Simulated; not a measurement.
`C[O][ZnH]` + `O[SiH3]` → `[SiH3][O][ZnH]` + CH₃OH at 298.15 K and 1 bar (ligand exchange at a Zn–O bond).

Computed with an electronic-structure code on PBE0-D4/def2-TZVP structures; ΔE is electronic, products minus reactants. CCSD(T)/CBS is the MP2 limit (def2-TZVPP, def2-QZVPP) plus CCSD(T) − MP2 in def2-TZVPP, frozen cores. This one scheme is used for every species. Scalar relativity is left out up to krypton.

```tsv
species	CCSD(T)/CBS energy (Eh)	H − E (kJ/mol)	S (J/(mol·K))
`C[O][ZnH]`	-1893.99751	140.1	300.0
`O[SiH3]`	-366.69042	113.5	257.8
`[SiH3][O][ZnH]`	-2145.08513	110.2	331.7
CH₃OH	-115.61712	146.2	238.2
```

H − E and S are ideal-gas, rigid-rotor, harmonic terms from PBE0-D4/def2-TZVP, for one conformer and one mirror image of each species. 1 Eh = 2625.50 kJ/mol, R = 8.31446 J/(mol·K).

Question: By hand: ΔE, ΔH, ΔS and ΔG.

Answer: ΔE = (-2145.08513) + (-115.61712) − (-1893.99751) − (-366.69042) = -0.01432 Eh = -37.6 kJ/mol. Δ(H − E) = 110.2 + 146.2 − 140.1 − 113.5 = 2.8, so ΔH = -34.8 kJ/mol. ΔS = 331.7 + 238.2 − 300.0 − 257.8 = 12.1 J/(mol·K). ΔG = -34.8 − 298.15 × (12.1)/1000 = -38.4 kJ/mol.

Question: By hand: the equilibrium constant, and the temperature at which ΔG would vanish if ΔH and ΔS stayed fixed.

Answer: log₁₀ K = −ΔG/(RT ln 10) = 6.7. ΔH and −TΔS have one sign here, so there is no such temperature.

The number of gas molecules stays the same, so ΔS is small and ΔH decides. A doubt of 5 kJ/mol in ΔE shifts log₁₀ K by 0.9 here. Other conformers and mirror images would add mixing entropy, several J/(mol·K) or more a flexible species. Modes under 60 cm⁻¹, often nearly free rotors, make the harmonic entropy too high. These are equilibria of isolated gas molecules and say nothing of rates. Largest T1 diagnostic: 0.017 (customary marks: 0.02 for closed shells, 0.045 for open ones).

ΔS is within the doubt of such terms, so its sign, and with it that verdict, could turn.

Wall times of runs on species here (6 to 7 atoms): PBE0-D4/def2-TZVPP single point (4 runs), 1 to 2 s each on 2 to 4 threads; MP2/def2-QZVPP single point, 4.3 s on 2 threads; CCSD(T)/def2-TZVPP single point (2 runs), 5.5 to 6.5 s each on 2 threads; PBE0-D4/def2-TZVP relaxation (4 runs), 6 to 20 s each on 2 to 4 threads; PBE0-D4/def2-TZVP vibrational analysis (4 runs), 22 to 59 s each on 2 to 4 threads; CCSD(T)/def2-QZVPP single point, 87 s on 2 threads. The processor was AMD EPYC 7R13 (where recorded). Some hosts were shared with other jobs. The program was a development build.
